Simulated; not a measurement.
Results of a calculation; reference values are marked as such.
All-electron atom: Pb in [Hg] 6p2. Code: a radial shooting solver on a logarithmic mesh with Libxc functionals. Model: scalar-relativistic Kohn-Sham, PBEsol, spin-unpolarised, spherical densities, point nucleus.

Radial electron density D(r) = 4 pi r^2 rho(r):

r (bohr)   D(r) (e/bohr)
0.0009797          12.09
0.001141           15.02
0.001338           18.77
0.001558           23.09
0.001829           28.51
0.002129           34.59
0.002498           42.03
0.002908           50.07
0.003413           59.48
0.003973           69.13
0.004662           79.67
0.005428           89.57
0.00637            99.17
0.007415           106.7
0.008702           112.3
0.01013            114.6
0.01189            113.9
0.01384            110.5
0.01624            105.8
0.01891            102.2
0.02219            102.1
0.02583            107.5
0.03031            119.3
0.03529            134.2
0.04141            148.6
0.04821            155.4
0.05657            151.7
0.06586            139.6
0.07729            126.1
0.08998            121.6
0.1056             129.4
0.1229             141.6
0.1442             145.0
0.1679             130.7
0.1971             104.1
0.2294             85.14
0.2692             83.80
0.3134             93.51
0.3678             97.05
0.4282             84.65
0.5025             61.35
0.585              41.78
0.6865             30.58
0.7991             26.43
0.9378             23.30
1.092              18.98
1.281              13.65
1.492              9.250
1.75               5.965
2.038              3.963
2.391              2.609
2.784              1.742
3.267              1.099
3.803             0.6717
4.463             0.3684
5.195             0.1885
6.097            0.08200
7.098            0.03220
8.329           0.009959
9.697           0.002613
11.38          0.0004848

D(r) has 4 maxima, at r = 0.0105, 0.0498, 0.137, 0.353 bohr, and minima at 0.0206, 0.0885, 0.251 bohr, inside which lie 1.88, 11.01, 30.04 electrons.

Timing: the run behind this took 0.14 s of wall time on one thread (processor not recorded).
